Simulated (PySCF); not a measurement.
Ga(OH)3(NH3) (GaH6NO3), SMILES N.[OH][Ga]([OH])[OH] (of its parts, which are bonded in the computed structure), neutral, multiplicity 1. Atoms are numbered in the order given.

```xyz
11

Ga     0.0000     0.0000     0.1930
O      1.5897     0.8357     0.4596
H      2.1882     0.3177     1.0116
O     -0.0711    -1.7946     0.4596
H     -0.8190    -2.0539     1.0116
O     -1.5186     0.9589     0.4596
H     -1.3692     1.7362     1.0116
N      0.0000     0.0000    -1.9019
H     -0.8016     0.5325    -2.2449
H     -0.0604    -0.9605    -2.2449
H      0.8620     0.4280    -2.2449
```

Geometry: B3LYP-D3(BJ)/def2-SVP. The structure was generated by enumeration; whether it is a known compound was not checked. The values are those of a single conformer.

The numbers are results of PBE/def2-TZVP run with PySCF, not measurements.

ESP charges are fitted to the potential on shells at 1.4 to 2.0 van der Waals radii. Atomic charges (e):

```
atom  Mulliken  meta-Löwdin  ESP fit
----  --------  -----------  -------
Ga1       0.46         0.92     0.84
O2       -0.56   (withheld)    -0.77
H3        0.30   (withheld)     0.38
O4       -0.56   (withheld)    -0.77
H5        0.30   (withheld)     0.38
O6       -0.56   (withheld)    -0.77
H7        0.30   (withheld)     0.37
N8       -0.52        -0.48    -0.33
H9        0.28   (withheld)     0.23
H10       0.28   (withheld)     0.23
H11       0.28   (withheld)     0.23
```

Problem. Complete the blanks. (The exact figures need the calculation; the answer reports its results.)

Solution. 
- O2, meta-Löwdin: -0.74
- H3, meta-Löwdin: 0.33
- O4, meta-Löwdin: -0.74
- H5, meta-Löwdin: 0.33
- O6, meta-Löwdin: -0.74
- H7, meta-Löwdin: 0.33
- H9, meta-Löwdin: 0.26
- H10, meta-Löwdin: 0.26
- H11, meta-Löwdin: 0.26
